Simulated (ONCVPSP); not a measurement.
## Building the ONCV potential for uranium (U) (PBEsol, scalar-relativistic).

ONCVPSP 4.0.1 was run on this input:

```
# ATOM AND REFERENCE CONFIGURATION
# atsym  z   nc   nv     iexc    psfile
  U 92.00   13    5  -116133      upf
#
#   n    l    f
    1    0    2.00
    2    0    2.00
    2    1    6.00
    3    0    2.00
    3    1    6.00
    3    2   10.00
    4    0    2.00
    4    1    6.00
    4    2   10.00
    4    3   14.00
    5    0    2.00
    5    1    6.00
    5    2   10.00
    5    3    3.00
    6    0    2.00
    6    1    6.00
    6    2    1.00
    7    0    2.00
#
# PSEUDOPOTENTIAL AND OPTIMIZATION
# lmax
    3
#
#   l,   rc,      ep,       ncon, nbas, qcut
    0    2.00    0.00    4    7    7.20
    1    2.60    0.00    5   10    6.30
    2    4.00    0.00    4    9    3.60
    3    1.35    0.00    3    6    8.10
#
# LOCAL POTENTIAL
# lloc, lpopt,  rc(5),   dvloc0
    4    5    1.25    2.00
#
# VANDERBILT-KLEINMAN-BYLANDER PROJECTORs
# l, nproj, debl
    0    2    3.10
    1    2    2.10
    2    2    1.30
    3    3    0.70
#
# MODEL CORE CHARGE
# icmod, fcfact, rcfact
    4    0.40    0.00
#
# LOG DERIVATIVE ANALYSIS
# epsh1, epsh2, depsh
   -3.00    5.00    0.02
#
# OUTPUT GRID
# rlmax, drl
    6.00    0.01
#
# TEST CONFIGURATIONS
# ncnf
    4
# nvcnf
#   n    l    f
    5
    5    3    3.00
    6    0    2.00
    6    1    6.00
    6    2    1.00
    7    0    1.00
#
    5
    5    3    3.00
    6    0    2.00
    6    1    6.00
    6    2    1.00
    7    0    0.00
#
    5
    5    3    3.00
    6    0    2.00
    6    1    6.00
    6    2    0.00
    7    0    0.00
#
    5
    5    3    3.00
    6    0    2.00
    6    1    6.00
    6    2    2.00
    7    0    1.00
#
```

Command:

```bash
oncvpsp.x < U.dat > U.out
```

Resulting log (shortened: citation, most of the input echo, consistency checks and plot data are left out):

```
ONCVPSP  (Optimized Norm-Conservinng Vanderbilt PSeudopotential)
scalar-relativistic version 4.0.1

#   n    l    f        energy (Ha)
    1    0    2.00    -4.2656206E+03
    2    0    2.00    -7.9757043E+02
    2    1    6.00    -6.6221948E+02
    3    0    2.00    -2.0136514E+02
    3    1    6.00    -1.6381564E+02
    3    2   10.00    -1.3134635E+02
    4    0    2.00    -5.1300684E+01
    4    1    6.00    -3.9041539E+01
    4    2   10.00    -2.6741412E+01
    4    3   14.00    -1.3700299E+01
    5    0    2.00    -1.1401803E+01
    5    1    6.00    -7.6119221E+00
    5    2   10.00    -3.6357860E+00
    5    3    3.00    -1.2358860E-01
    6    0    2.00    -1.7608627E+00
    6    1    6.00    -8.5468467E-01
    6    2    1.00    -8.6280530E-02
    7    0    2.00    -1.5679805E-01

Reference configufation results
  iterations    26
  all-electron total energy (Ha)   -2.79722276D+04

Begin loop to  construct optimized pseudo wave functions
and semi-local pseudopoentials for all angular momenta

Calculating optimized projector #   1

 for l=   0

    Fraction of norm inside rc  0.873975
    Optimizing pswf for qcut=   7.20 a_B^-1,  ecut=  25.91 Ha
    Residual kinetic energy error=  1.93D-07 Ha
 ERROR pspot:  first pseudo wave function has node,          program will stop
 ERROR pspot: try changing psp parameters for this l
```

The run stopped because the optimised pseudo-wave of the first projector has a node, so the radial equation cannot be inverted for a potential.

The run took about 0.53 s on one core of a shared server CPU.
